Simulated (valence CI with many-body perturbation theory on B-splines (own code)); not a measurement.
# Db XCIX: calculated level list

Computed by valence CI with perturbative core correlation (CI+MBPT): five valence electrons over a frozen Dirac-Fock core [He], radial functions for each j: 11 s, 11 p, 10 d, 8 f, 5 g, 2 h, with the one-electron correlation potential Σ1, the two-electron term Σ2, the three-electron term Σ3, Breit, model QED; selected CI, second order for the rest, scaled by the run's own slope (own B-spline code, finite nucleus).

The last digits are not significant, and no measured levels were compared; by estimate large intervals hold to a few tenths of a per cent, small ones and those within an open d or f shell to about a per cent. Among the levels kept, up to 6500 cm⁻¹ of a level comes from second order outside the variational space, and about a tenth of that is noise between levels of different J, which matters for small intervals.

Levels 46 to 90 of 107, with energies above the lowest level, (2s^2 2p1/2^2 2p3/2) J=3/2. "Leading %" is the weight of the configuration and term that name the level; weights of strongly mixed levels are sums over their largest components and can fall short. In the jj column 3d3/2^4 stands for four electrons in 3d with j = 3/2. Lifetimes count E1, E2, E3, M1 and M2 decay at the calculated energies, and are blank where another channel may lead or the interval is too uncertain; long ones can be off by a factor of two.

| No. | Configuration | Term | J | E (Ry) | Leading % | g | Lifetime | Leading jj |
| --- | --- | --- | --- | --- | --- | --- | --- | --- |
| 46 | 2s2 2p2 3p | 2D° | 3/2 | 2016.6 | 52 | 1.048 | 11.4 fs | 2s^2 2p1/2 2p3/2 3p3/2 (100 %) |
| 47 | 2s2 2p2 3p | 2F° | 7/2 | 2016.7 | 66 | 1.176 | 11.4 fs | 2s^2 2p1/2 2p3/2 3p3/2 (100 %) |
| 48 | 2s2 2p2 3p | 4S° | 3/2 | 2020.0 | 36 | 1.415 | 12.3 fs | 2s^2 2p1/2 2p3/2 3p3/2 (100 %) |
| 49 | 2s2 2p2 3p | 2D° | 5/2 | 2020.4 | 68 | 1.134 | 11.5 fs | 2s^2 2p1/2 2p3/2 3p3/2 (100 %) |
| 50 | 2s2 2p2 3p | 2P° | 1/2 | 2023.6 | 88 | 0.544 | 9.32 fs | 2s^2 2p1/2 2p3/2 3p3/2 (100 %) |
| 51 | 2s2 2p2 3d | 4F | 5/2 | 2027.7 | 48 | 0.916 | 1.26 fs | 2s^2 2p1/2 2p3/2 3d3/2 (100 %) |
| 52 | 2s2 2p2 3d | 4F | 3/2 | 2027.9 | 43 | 0.910 | 368 as | 2s^2 2p1/2 2p3/2 3d3/2 (100 %) |
| 53 | 2s2 2p2 3d | 2G | 7/2 | 2028.7 | 58 | 0.951 | 2.82 fs | 2s^2 2p1/2 2p3/2 3d3/2 (100 %) |
| 54 | 2s2 2p2 3d | 4D | 1/2 | 2029.0 | 75 | 0.325 | 552 as | 2s^2 2p1/2 2p3/2 3d3/2 (100 %) |
| 55 | 2s2 2p2 3d | 2D | 5/2 | 2030.2 | 39 | 1.085 | 104 as | 2s^2 2p1/2 2p3/2 3d3/2 (100 %) |
| 56 | 2s2 2p2 3d | 2D | 3/2 | 2030.6 | 48 | 1.051 | 109 as | 2s^2 2p1/2 2p3/2 3d3/2 (100 %) |
| 57 | 2s2 2p2 3d | 2P | 1/2 | 2031.9 | 40 | 1.402 | 107 as | 2s^2 2p1/2 2p3/2 3d3/2 (100 %) |
| 58 | 2s 2p3 3p | 4D | 7/2 | 2056.2 | 50 | 1.369 | 12.6 fs | 2s 2p1/2^2 2p3/2 3p3/2 (97 %) |
| 59 | 2s 2p3 3p | 2P | 3/2 | 2057.8 | 33 | 1.443 | 1.09 fs | 2s 2p1/2^2 2p3/2 3p3/2 (99 %) |
| 60 | 2s 2p3 3p | 4P | 5/2 | 2059.9 | 39 | 1.364 | 1.07 fs | 2s 2p1/2^2 2p3/2 3p3/2 (98 %) |
| 61 | 2s 2p3 3p | 2P | 1/2 | 2060.8 | 42 | 1.291 | 676 as | 2s 2p1/2^2 2p3/2 3p3/2 (100 %) |
| 62 | 2s2 2p2 3d | 4D | 7/2 | 2063.2 | 46 | 1.276 | 9.83 fs | 2s^2 2p1/2 2p3/2 3d5/2 (97 %) |
| 63 | 2s2 2p2 3d | 2G | 9/2 | 2063.9 | 66 | 1.131 | 333 fs | 2s^2 2p1/2 2p3/2 3d5/2 (100 %) |
| 64 | 2s2 2p2 3d | 2P | 3/2 | 2064.7 | 46 | 1.297 | 220 as | 2s^2 2p1/2 2p3/2 3d5/2 (97 %) |
| 65 | 2s2 2p2 3d | 2F | 5/2 | 2064.9 | 43 | 1.070 | 199 as | 2s^2 2p1/2 2p3/2 3d5/2 (100 %) |
| 66 | 2s2 2p2 3d | 2D | 5/2 | 2066.1 | 37 | 1.258 | 113 as | 2s^2 2p1/2 2p3/2 3d5/2 (87 %) |
| 67 | 2s2 2p2 3d | 2F | 7/2 | 2066.8 | 72 | 1.101 | 98.7 as | 2s^2 2p1/2 2p3/2 3d5/2 (100 %) |
| 68 | 2s 2p3 3d | 4D° | 5/2 | 2068.1 | 29 | 1.183 | 1.22 fs | 2s 2p1/2^2 2p3/2 3d3/2 (100 %) |
| 69 | 2s2 2p2 3d | 2P | 1/2 | 2068.2 | 48 | 1.334 | 161 as | 2s^2 2p1/2 2p3/2 3d5/2 (88 %) |
| 70 | 2s2 2p2 3d | 2D | 3/2 | 2068.2 | 58 | 0.926 | 147 as | 2s^2 2p1/2 2p3/2 3d5/2 (98 %) |
| 71 | 2s 2p3 3p | 2D | 5/2 | 2068.7 | 32 | 1.243 | 453 as | 2s 2p1/2^2 2p3/2 3p3/2 (89 %) |
| 72 | 2s 2p3 3d | 2F° | 7/2 | 2068.8 | 29 | 1.149 | 2.38 fs | 2s 2p1/2^2 2p3/2 3d3/2 (100 %) |
| 73 | 2s 2p3 3d | 4D° | 3/2 | 2068.9 | 30 | 1.275 | 642 as | 2s 2p1/2^2 2p3/2 3d3/2 (100 %) |
| 74 | 2s 2p3 3d | 4P° | 1/2 | 2069.9 | 46 | 2.053 | 1.29 fs | 2s 2p1/2^2 2p3/2 3d3/2 (100 %) |
| 75 | 2s 2p3 3p | 2P | 3/2 | 2070.8 | 39 | 1.206 | 741 as | 2s 2p1/2^2 2p3/2 3p3/2 (96 %) |
| 76 | 2s 2p3 3p | 2P | 1/2 | 2071.6 | 30 | 1.644 | 708 as | 2s 2p1/2^2 2p3/2 3p3/2 (88 %) |
| 77 | 2s 2p3 3d | 2D° | 3/2 | 2079.3 | 41 | 0.872 | 598 as | 2s 2p1/2^2 2p3/2 3d3/2 (100 %) |
| 78 | 2s 2p3 3d | 2F° | 5/2 | 2079.5 | 38 | 0.898 | 934 as | 2s 2p1/2^2 2p3/2 3d3/2 (100 %) |
| 79 | 2s 2p3 3d | 4D° | 1/2 | 2080.8 | 43 | 0.593 | 554 as | 2s 2p1/2^2 2p3/2 3d3/2 (100 %) |
| 80 | 2s 2p3 3d | 4F° | 9/2 | 2102.7 | 52 | 1.283 | 389 fs | 2s 2p1/2^2 2p3/2 3d5/2 (100 %) |
| 81 | 2s 2p3 3d | 2D° | 5/2 | 2105.5 | 29 | 1.282 | 175 as | 2s 2p1/2^2 2p3/2 3d5/2 (100 %) |
| 82 | 2s 2p3 3d | 4D° | 7/2 | 2105.9 | 41 | 1.264 | 117 as | 2s 2p1/2^2 2p3/2 3d5/2 (100 %) |
| 83 | 2s 2p3 3d | 2D° | 3/2 | 2107.0 | 32 | 1.164 | 180 as | 2s 2p1/2^2 2p3/2 3d5/2 (100 %) |
| 84 | 2s 2p3 3d | 2P° | 1/2 | 2109.1 | 51 | 0.817 | 144 as | 2s 2p1/2^2 2p3/2 3d5/2 (100 %) |
| 85 | 2s 2p3 3d | 2F° | 7/2 | 2115.1 | 37 | 1.152 | 410 as | 2s 2p1/2^2 2p3/2 3d5/2 (100 %) |
| 86 | 2s 2p3 3d | 2D° | 5/2 | 2116.8 | 42 | 1.133 | 105 as | 2s 2p1/2^2 2p3/2 3d5/2 (100 %) |
| 87 | 2s 2p3 3d | 2P° | 3/2 | 2117.3 | 34 | 1.240 | 150 as | 2s 2p1/2^2 2p3/2 3d5/2 (100 %) |
| 88 | 2s2 2p2 5s | 4P | 1/2 | 2148.6 | 45 | 1.987 | 1.66 fs | 2s^2 2p1/2^2 5s (100 %) |
| 89 | 2s2 2p2 5p | 2P° | 1/2 | 2151.2 | 48 | 0.649 | 2.20 fs | 2s^2 2p1/2^2 5p1/2 (100 %) |
| 90 | 2s2 2p2 5p | 2P° | 3/2 | 2186.4 | 37 | 1.323 | 6.30 fs | 2s^2 2p1/2^2 5p3/2 (100 %) |

Time and hardware: a run of the calculation behind this took 1.9 min (wall time) on one thread of Arm Neoverse V1. The host was shared with other jobs.
